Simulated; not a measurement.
Reactions of H7OPSSi2, SMILES `O[SiH](S)P[SiH3]`.

Isolated molecules relaxed with PBE0-D4/def2-TZVP; ΔE leaves out vibrations. CBS: MP2 limit from def2 TZ/QZ plus the TZ coupled-cluster correction, frozen cores. This one scheme is used for every species, atoms too. For atomizations the MP2-based limit and the directly extrapolated one differ by several kJ/mol either way, and by 10 to 25 for some Ge, Se and Sn compounds, so smaller differences from it don't rank the levels. Functionals use def2-TZVPP. Open shells (•) are unrestricted, without spin–orbit coupling. Spin–orbit coupling would lower the free atoms: a little for O, S, Si. def2 core potentials past Kr. For Sb, Se outer-core shells are correlated without core-valence functions, so the limit isn't a true one: a few kJ/mol of doubt a bond, and 10 to 20 or more in all where bonds break to atoms. Scalar relativity is left out up to krypton. One conformer a species, not always the lowest.

```json
{"reaction": "`O[SiH](S)P[SiH3]` + `[NH2][SbH2]` → `[SiH3]P[NH][SbH2]` + `O[SiH2]S`", "PBE0-D4 (kJ/mol)": "67", "CCSD/CBS(def2) (kJ/mol)": "56", "ωB97M-V (kJ/mol)": "58"}
{"reaction": "`O[SiH](S)P[SiH3]` + `C=[Se]` → `[SiH3]C=[Se]` + `O[SiH](P)S`", "PBE0-D4 (kJ/mol)": "36", "CCSD/CBS(def2) (kJ/mol)": "28", "ωB97M-V (kJ/mol)": "29"}
{"reaction": "`O[SiH](S)P[SiH3]` + `CNCF` → `CN([SiH3])CF` + `O[SiH](P)S`", "PBE0-D4 (kJ/mol)": "3", "CCSD/CBS(def2) (kJ/mol)": "-11", "ωB97M-V (kJ/mol)": "-10"}
{"reaction": "`O[SiH](S)P[SiH3]` + H₂O → `OP[SiH3]` + `O[SiH2]S`", "PBE0-D4 (kJ/mol)": "75", "CCSD/CBS(def2) (kJ/mol)": "63", "ωB97M-V (kJ/mol)": "60"}
{"reaction": "`O[SiH](S)P[SiH3]` → 7 H• + O• + P• + S• + 2 Si•", "PBE0-D4 (kJ/mol)": "3731", "CCSD/CBS(def2) (kJ/mol)": "3719", "ωB97M-V (kJ/mol)": "3791"}
{"reaction": "`O[SiH](S)P[SiH3]` → `O[Si]S` + `[SiH3]P`", "PBE0-D4 (kJ/mol)": "189", "CCSD/CBS(def2) (kJ/mol)": "175", "ωB97M-V (kJ/mol)": "166"}
{"reaction": "`O[SiH](S)P[SiH3]` + `C=N` → `C=N[SiH](O)S` + `[SiH3]P`", "PBE0-D4 (kJ/mol)": "-8", "CCSD/CBS(def2) (kJ/mol)": "-20", "ωB97M-V (kJ/mol)": "-20"}
{"reaction": "`O[SiH](S)P[SiH3]` + H₂ → `O[SiH](P)S` + SiH₄", "PBE0-D4 (kJ/mol)": "17", "CCSD/CBS(def2) (kJ/mol)": "5", "ωB97M-V (kJ/mol)": "8"}
{"reaction": "`O[SiH](S)P[SiH3]` + `C=N` → `C=NP[SiH3]` + `O[SiH2]S`", "PBE0-D4 (kJ/mol)": "70", "CCSD/CBS(def2) (kJ/mol)": "65", "ωB97M-V (kJ/mol)": "64"}
{"reaction": "`O[SiH](S)P[SiH3]` + H–F → `O[SiH](F)S` + `[SiH3]P`", "PBE0-D4 (kJ/mol)": "-104", "CCSD/CBS(def2) (kJ/mol)": "-123", "ωB97M-V (kJ/mol)": "-123"}
```

Q: Give the CCSD(T)/CBS values in the same order. (Best estimate.)

A: Computed: 60, 30, -8, 70, 3775, 179, -16, 12, 67, -115 kJ/mol.

Largest T1 diagnostic: 0.015, for `C=NP[SiH3]`.

Wall-clock times of runs on species here (2 to 13 atoms): PBE0-D4/def2-TZVPP single point (20 runs), 0.05 to 19 s each; B97M-V/def2-TZVPP single point (19 runs), 0.15 to 35 s each; wB97M-V/def2-TZVPP single point (20 runs), 0.15 to 62 s each; PBE0-D4/def2-TZVP relaxation (20 runs), 0.15 s to 2.6 min each; CCSD(T)/def2-TZVPP single point (20 runs), 0.1 s to 5.1 min each; PBE0-D4/def2-TZVP vibrational analysis (19 runs), 0.15 s to 5.7 min each. They ran on 2 to 4 threads of various AMD EPYC, Arm Neoverse and Intel Xeon processors (where recorded). Some hosts were shared with other jobs. The program was a development build.
